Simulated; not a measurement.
Values are calculated unless marked as measured or tabulated.
All-electron atom: Rf in [Rn] 5f13 6d3 7s2 (not the ground configuration).

Code: a radial shooting solver on a logarithmic mesh with Libxc functionals. Model: scalar-relativistic Kohn-Sham, PBE, spin-polarised, spherical densities, point nucleus; open shells are filled with parallel spins first (spin-orbit coupling, left out, can overturn this in heavy ions).

Energy parts (Ry):
| part | energy |
|---|---|
| total | -77048.3982 |
| kinetic | 97221.9299 |
| electron-nucleus | -201112.4581 |
| Hartree | 28028.3269 |
| exchange-correlation | -1186.1969 |

Orbitals (lengths in bohr, moments of r in powers of bohr; r(max) is where P^2 peaks):
1s down: occ. 1; eigenvalue (Ry) -11636.52; r(max) 0.006308; <r^4> 9.732e-08; <r> 0.01119
1s up: occ. 1; eigenvalue (Ry) -11636.52; r(max) 0.006308; <r^4> 9.732e-08; <r> 0.01119
2s up: occ. 1; eigenvalue (Ry) -2287.018; r(max) 0.03932; <r^4> 0.00001247; <r> 0.04696
2s down: occ. 1; eigenvalue (Ry) -2287.014; r(max) 0.03932; <r^4> 0.00001247; <r> 0.04696
2p up: occ. 3; eigenvalue (Ry) -1794.446; r(max) 0.03521; <r^4> 0.00001338; <r> 0.04577
2p down: occ. 3; eigenvalue (Ry) -1794.442; r(max) 0.03521; <r^4> 0.00001338; <r> 0.04577
3s up: occ. 1; eigenvalue (Ry) -599.5069; r(max) 0.1126; <r^4> 0.0004404; <r> 0.1218
3s down: occ. 1; eigenvalue (Ry) -599.4928; r(max) 0.1126; <r^4> 0.0004404; <r> 0.1218
3p up: occ. 3; eigenvalue (Ry) -466.6425; r(max) 0.1191; <r^4> 0.0005950; <r> 0.1295
3p down: occ. 3; eigenvalue (Ry) -466.6272; r(max) 0.1191; <r^4> 0.0005950; <r> 0.1295
3d up: occ. 5; eigenvalue (Ry) -374.4897; r(max) 0.09805; <r^4> 0.0004699; <r> 0.1187
3d down: occ. 5; eigenvalue (Ry) -374.4760; r(max) 0.09805; <r^4> 0.0004699; <r> 0.1187
4s up: occ. 1; eigenvalue (Ry) -163.7448; r(max) 0.2497; <r^4> 0.008408; <r> 0.2609
4s down: occ. 1; eigenvalue (Ry) -163.7337; r(max) 0.2497; <r^4> 0.008408; <r> 0.2609
4p up: occ. 3; eigenvalue (Ry) -120.6800; r(max) 0.2740; <r^4> 0.01275; <r> 0.2876
4p down: occ. 3; eigenvalue (Ry) -120.6708; r(max) 0.2740; <r^4> 0.01274; <r> 0.2876
4d up: occ. 5; eigenvalue (Ry) -85.55436; r(max) 0.2764; <r^4> 0.01556; <r> 0.2969
4d down: occ. 5; eigenvalue (Ry) -85.54371; r(max) 0.2764; <r^4> 0.01556; <r> 0.2969
4f up: occ. 7; eigenvalue (Ry) -50.97165; r(max) 0.2350; <r^4> 0.01512; <r> 0.2851
4f down: occ. 7; eigenvalue (Ry) -50.95635; r(max) 0.2350; <r^4> 0.01511; <r> 0.2850
5s up: occ. 1; eigenvalue (Ry) -39.16473; r(max) 0.5041; <r^4> 0.1311; <r> 0.5240
5s down: occ. 1; eigenvalue (Ry) -39.12079; r(max) 0.5040; <r^4> 0.1310; <r> 0.5239
5p up: occ. 3; eigenvalue (Ry) -25.20410; r(max) 0.5695; <r^4> 0.2299; <r> 0.5993
5p down: occ. 3; eigenvalue (Ry) -25.15191; r(max) 0.5693; <r^4> 0.2297; <r> 0.5991
5d up: occ. 5; eigenvalue (Ry) -12.91169; r(max) 0.6313; <r^4> 0.4254; <r> 0.6863
5d down: occ. 5; eigenvalue (Ry) -12.85492; r(max) 0.6311; <r^4> 0.4244; <r> 0.6861
6s up: occ. 1; eigenvalue (Ry) -6.01998; r(max) 1.039; <r^4> 2.901; <r> 1.129
6s down: occ. 1; eigenvalue (Ry) -5.94318; r(max) 1.037; <r^4> 2.863; <r> 1.126
6p up: occ. 3; eigenvalue (Ry) -2.68978; r(max) 1.270; <r^4> 8.163; <r> 1.437
6p down: occ. 3; eigenvalue (Ry) -2.58583; r(max) 1.266; <r^4> 8.005; <r> 1.430
5f up: occ. 7; eigenvalue (Ry) -1.66943; r(max) 0.7373; <r^4> 2.016; <r> 0.9214
5f down: occ. 6; eigenvalue (Ry) -1.60035; r(max) 0.7368; <r^4> 1.955; <r> 0.9171
7s up: occ. 1; eigenvalue (Ry) -0.49633; r(max) 2.652; <r^4> 190.3; <r> 3.115
7s down: occ. 1; eigenvalue (Ry) -0.39321; r(max) 2.705; <r^4> 237.7; <r> 3.252
6d up: occ. 3; eigenvalue (Ry) -0.26138; r(max) 1.854; <r^4> 120.6; <r> 2.520
6d down: occ. 0; eigenvalue (Ry) -0.14478; r(max) 1.853; <r^4> 194.1; <r> 2.695

The highest occupied level is 6d up at -3.556 eV. Spin moment in Bohr magnetons: 4.

The calculation behind this needed 0.41 s of wall time on one thread (processor not recorded).
